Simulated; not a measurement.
Relaxations of different proposals for one formula. PbH4. Multiplicity 1 throughout.

The numbers are results of CAM-B3LYP/def2-TZVP with def2 ECPs, restricted, not measurements.

```json
[
 {"": "A", "start": "square planar", "first stationary point": "first-order saddle (D4h; square planar; against the end: H–Pb 1.86 against 1.75 Å; sorted bond angles differing by up to 70°)", "final structure": "same bonds, tetrahedral", "point group": "Td", "ΔE (kcal/mol)": "4.2"},
 {"": "B", "start": "trigonal monopyramidal", "first stationary point": "minimum", "final structure": "same bonds, tetrahedral", "point group": "Td", "ΔE (kcal/mol)": "4.2"},
 {"": "C", "start": "tetrahedral", "first stationary point": "minimum", "final structure": "same bonds, tetrahedral", "point group": "Td", "ΔE (kcal/mol)": "4.2"},
 {"": "D", "start": "seesaw", "first stationary point": "minimum", "final structure": "same bonds, tetrahedral", "point group": "Td", "ΔE (kcal/mol)": "4.2"},
 {"": "E", "start": "square pyramidal with the centre at the apex", "first stationary point": "saddle of order 3 (C4v; four-coordinate with largest angles of 65° and 65°)", "final structure": "complex of H2Pb + H2 (closest contact Pb···H 2.6 Å); an H2 unit (H–H 0.76 Å) sits side-on at Pb", "point group": "Cs", "ΔE (kcal/mol)": "0.0"}
]
```

A symmetric start tends to keep its symmetry and may stop on a saddle point; such points were followed down their imaginary modes. ΔE is the electronic energy of the final structure above the lowest one found. Bonds are judged by distance (1.2 times the sum of covalent radii, 1.32 for bridging hydrogen, 1.5 where pieces are held stiffly; atoms across a flat four-ring of two O, N, S or halogen bridges, and doubly bridged s-block atoms, are not joined). A few starts can't show that the lowest structure is among them.
Spin–orbit coupling is left out, which matters for heavy atoms.
E: Distances between the pieces and their soft modes are only loosely converged.
